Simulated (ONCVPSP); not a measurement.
**Plane-wave convergence, ONCV potential for Bk (Z = 97)**

berkelium (Bk), optimised norm-conserving Vanderbilt (ONCV), made with ONCVPSP 4.0.1 (PBE, non-relativistic). Core [Xe] 4f14 5d10 5f8, reference 6s2 6p6 6d1 7s2. Waves: 6s+7s: rc 2.70 bohr, ncon 4, nbas 7, qcut 4.8 1/bohr, 2 projectors; 6p: rc 2.25 bohr, ncon 4, nbas 8, qcut 7.6 1/bohr, 2 projectors, debl 0.7 Ha; 6d: rc 3.70 bohr, ncon 4, nbas 9, qcut 3.8 1/bohr, 2 projectors, debl 3 Ha. Local part: polynomial inside 2.20 bohr (lpopt 5, dvloc0 2 Ha). Core correction: Teter function fitted to the true core (icmod 2), fcfact 0.5.

In the p channel the program set the typed energies aside and used -0.908, 0.250 Ha.

Problem. For each optimised wave give the share of its norm inside rc, the residual kinetic energy above qcut (Ha) and the cutoffs (Ha) for errors of 10, 1, 0.1 and 0.01 mHa per electron.

Solution.

```tsv
wave	norm inside rc	residual KE	10 mHa	1 mHa	0.1 mHa	0.01 mHa
6s	0.975	6.3e-07	4.9	7.2	8.8	10.2
7s	0.090	1.7e-06	2.3	6.9	8.8	10.6
6p	0.818	1.5e-08	11.2	15.3	18.7	21.5
p projector 2	0.114	3.6e-09	10.0	14.8	18.5	21.4
6d	0.802	2.6e-06	3.9	5.0	6.0	7.1
d projector 2	0.211	6.0e-04	5.5	7.1	19.8	29.1
```

The occupied waves need 15 Ha and 19 Ha for 1 and 0.1 mHa.

Run time: the ONCVPSP run behind this took 5.7 s on one thread (processor not recorded).
